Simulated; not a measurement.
Neutral moscovium, 115 electrons, occupied as [Rn] 5f14 6d10 7s2 7p3 (a chosen configuration; the ground configuration is not known).

Method: Dirac Kohn-Sham, PBE, spin-unpolarised, spherical densities, finite nucleus; open shells are shared between the two j in proportion to 2j + 1; Fermi nuclear charge, rms radius 6.1 fm (estimated from 0.836 A^(1/3) + 0.57 fm); computed with a radial shooting solver on a logarithmic mesh with Libxc functionals.

Energy parts (eV):
part                       energy
total                 -1387231.04
kinetic                2045175.41
electron-nucleus      -3901353.16
Hartree                 489167.43
exchange-correlation    -20220.71

Orbitals (lengths in bohr, moments of r in powers of bohr):
| orbital | occ. | eigenvalue (eV) | <r^2> | <r^4> |
|---|---|---|---|---|
| 1s1/2 | 2 | -205892.8 | 0.0001280 | 5.250e-08 |
| 2s1/2 | 2 | -42399.04 | 0.001805 | 6.154e-06 |
| 2p1/2 | 2 | -41456.94 | 0.001141 | 3.120e-06 |
| 2p3/2 | 4 | -28808.51 | 0.002288 | 0.00001039 |
| 3s1/2 | 2 | -11435.34 | 0.01203 | 0.0002238 |
| 3p1/2 | 2 | -10944.22 | 0.01041 | 0.0001777 |
| 3p3/2 | 4 | -7871.790 | 0.01638 | 0.0004215 |
| 3d3/2 | 4 | -7073.846 | 0.01195 | 0.0002518 |
| 3d5/2 | 6 | -6568.006 | 0.01344 | 0.0003113 |
| 4s1/2 | 2 | -3313.696 | 0.05408 | 0.004190 |
| 4p1/2 | 2 | -3066.150 | 0.05209 | 0.003982 |
| 4p3/2 | 4 | -2183.027 | 0.07592 | 0.008321 |
| 4d3/2 | 4 | -1792.473 | 0.07169 | 0.007795 |
| 4d5/2 | 6 | -1654.312 | 0.07834 | 0.009256 |
| 4f5/2 | 6 | -1142.894 | 0.06643 | 0.007403 |
| 4f7/2 | 8 | -1101.887 | 0.06932 | 0.008016 |
| 5s1/2 | 2 | -885.5367 | 0.2072 | 0.05952 |
| 5p1/2 | 2 | -772.2498 | 0.2133 | 0.06395 |
| 5p3/2 | 4 | -514.5978 | 0.3062 | 0.1315 |
| 5d3/2 | 4 | -348.1684 | 0.3412 | 0.1694 |
| 5d5/2 | 6 | -312.4178 | 0.3729 | 0.2024 |
| 5f5/2 | 6 | -114.3663 | 0.4892 | 0.3886 |
| 5f7/2 | 8 | -106.4313 | 0.5124 | 0.4276 |
| 6s1/2 | 2 | -174.1516 | 0.8333 | 0.9659 |
| 6p1/2 | 2 | -131.5088 | 0.9353 | 1.240 |
| 6p3/2 | 4 | -74.1065 | 1.445 | 3.003 |
| 6d3/2 | 4 | -24.2435 | 2.300 | 8.489 |
| 6d5/2 | 6 | -19.3173 | 2.652 | 11.53 |
| 7s1/2 | 2 | -18.0853 | 4.804 | 34.76 |
| 7p1/2 | 1 | -8.5233 | 7.164 | 84.05 |
| 7p3/2 | 2 | -3.3032 | 15.33 | 412.2 |

The highest occupied level is 7p3/2 at -3.303 eV. The electron density at the nucleus is 4.61e+07 e/bohr^3. The density falls to 0.001 e/bohr^3 at r = 4.92 bohr. Summed over all electrons, <r^2> = 97.05 bohr^2, which gives a Langevin (diamagnetic) susceptibility term of -76.9 x 10^-6 cm^3/mol.

Time and hardware: the calculation behind this took 0.24 s on one thread (processor not recorded).
